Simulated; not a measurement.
Correlation energies from several functionals, in hartree. Species: No [Rn] 5f14 7s2; Li+ [He]. Calculated with a radial shooting solver on a logarithmic mesh with Libxc functionals: non-relativistic Kohn-Sham, r2SCAN, spin-polarised, spherical densities, point nucleus; meta-GGA in the generalised Kohn-Sham scheme. Every spin shell is full or empty, so the densities are truly spherical. Functionals are evaluated on that one density, not self-consistently.

PW92: No -10.973; Li+ -0.13441
VWN5: No -11.016; Li+ -0.13506
PBE: No -6.6177; Li+ -0.044429
PBEsol: No -7.3637; Li+ -0.056285
LYP: No -5.6498; Li+ -0.047626
PW91: No -7.0750; Li+ -0.050278
AM05: No -10.394; Li+ -0.11710
TPSS: No -6.6150; Li+ -0.045463
revTPSS: No -6.6640; Li+ -0.048200
SCAN: No -6.6863; Li+ -0.040273
r2SCAN: No -6.6915; Li+ -0.040273
B95: No -8.2702; Li+ -0.050074
Tao-Mo: No -6.4984; Li+ -0.030810

Of two timed runs behind this, the shorter took 0.08 s of wall time and the longer 0.39 s, on one thread (processor not recorded).
